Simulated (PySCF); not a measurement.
Intended: C3H7ClF2Si, singlet, at a GFN2-xTB geometry, CASSCF(2,3)/STO-3G (PySCF).

The PySCF input:
```python
from pyscf import gto, scf, mcscf
import numpy

mol = gto.Mole()
mol.atom = '''
    C     3.51099918   -0.19356217   -0.00126939
    C     2.03828831   -0.58032828   -0.04814405
    C     1.13817774    0.65981637   -0.12030577
    Si   -0.70395526    0.26701782   -0.21182516
    F    -1.55397813    1.60876330   -0.42336793
    F    -1.04337904   -0.50629168   -1.57297618
    Cl   -1.46744723   -0.75575414    1.30895325
    H     3.71717964    0.42093620    0.87241702
    H     4.13626451   -1.08148003    0.04863713
    H     3.78658743    0.37043282   -0.88965939
    H     1.78837299   -1.16284050    0.84062490
    H     1.85690318   -1.21176488   -0.91966241
    H     1.34692587    1.29213315    0.74568394
    H     1.42116622    1.24435432   -0.99928177
'''
mol.basis = 'sto-3g'
mol.verbose = 4
mol.build()

mf = scf.RHF(mol)
mf.kernel()
mc = mcscf.CASSCF(mf, 51, 2)
mc.fix_spin_(ss=0.0)
mc.kernel()
occ = numpy.linalg.eigvalsh(mc.fcisolver.make_rdm1(mc.ci, mc.ncas, mc.nelecas))[::-1]
ss = mc.fcisolver.spin_square(mc.ci, mc.ncas, mc.nelecas)[0]
print('natural occupations', occ.round(4), ' <S^2>', round(ss, 4))
```

The log (banner, timings and long lists left out):

```

******** <class 'pyscf.scf.hf.RHF'> ********
method = RHF
initial guess = minao
damping factor = 0
level_shift factor = 0
DIIS = <class 'pyscf.scf.diis.CDIIS'>
diis_start_cycle = 1
diis_space = 8
diis_damp = 0
SCF conv_tol = 1e-09
SCF conv_tol_grad = None
SCF max_cycles = 50
direct_scf = True
direct_scf_tol = 1e-13
Set gradient conv threshold to 3.16228e-05
Initial guess from minao.
init E= -1053.0332089489
  HOMO = -0.357775448890503  LUMO = 0.13124379165628  gap/eV = 13.30689
cycle= 1 E= -1052.56334716155  delta_E= 0.47  |g|= 0.504  |ddm|= 4.31
  HOMO = -0.341784676677691  LUMO = 0.29214868317038  gap/eV = 17.25021
cycle= 2 E= -1052.68322794545  delta_E= -0.12  |g|= 0.117  |ddm|= 1.07
  HOMO = -0.367534299550152  LUMO = 0.34850188956318  gap/eV = 19.48434
cycle= 3 E= -1052.68897562364  delta_E= -0.00575  |g|= 0.0323  |ddm|= 0.206
  HOMO = -0.375679251586902  LUMO = 0.34565711965509  gap/eV = 19.62856
cycle= 4 E= -1052.68975912722  delta_E= -0.000784  |g|= 0.00786  |ddm|= 0.0965
  HOMO = -0.374704134310524  LUMO = 0.345890410461012  gap/eV = 19.60838
cycle= 5 E= -1052.68979872185  delta_E= -3.96e-05  |g|= 0.00202  |ddm|= 0.0201
  HOMO = -0.374938856531921  LUMO = 0.345775012639327  gap/eV = 19.61162
cycle= 6 E= -1052.68980179948  delta_E= -3.08e-06  |g|= 0.000238  |ddm|= 0.00666
  HOMO = -0.374955535114536  LUMO = 0.345783763317831  gap/eV = 19.61232
cycle= 7 E= -1052.68980183848  delta_E= -3.9e-08  |g|= 5.4e-05  |ddm|= 0.000681
  HOMO = -0.374954030454207  LUMO = 0.345775593452116  gap/eV = 19.61205
cycle= 8 E= -1052.68980184063  delta_E= -2.15e-09  |g|= 1.86e-05  |ddm|= 0.000137
  HOMO = -0.374953386951104  LUMO = 0.345773217714867  gap/eV = 19.61197
cycle= 9 E= -1052.68980184094  delta_E= -3.08e-10  |g|= 4.26e-06  |ddm|= 6.21e-05
  HOMO = -0.374953234033823  LUMO = 0.345773410174625  gap/eV = 19.61197
Extra cycle  E= -1052.68980184095  delta_E= -1.34e-11  |g|= 1.92e-06  |ddm|= 9.46e-06
converged SCF energy = -1052.68980184095
Traceback (most recent call last):
  File "input.py", line 29, in <module>
  File "site-packages/pyscf/mcscf/mc1step.py", line 870, in kernel
  File "site-packages/pyscf/mcscf/casci.py", line 878, in check_sanity
AssertionError
```

**Question.** Find the mistake and give the fix.

**Answer.** The active space reaches past the basis. The run stops with an error: `AssertionError`. Mend: 3 orbitals.
```diff
 mf.kernel()
-mc = mcscf.CASSCF(mf, 51, 2)
+mc = mcscf.CASSCF(mf, 3, 2)
 mc.fix_spin_(ss=0.0)
```
The mended run converges to -1052.70351 Eh.
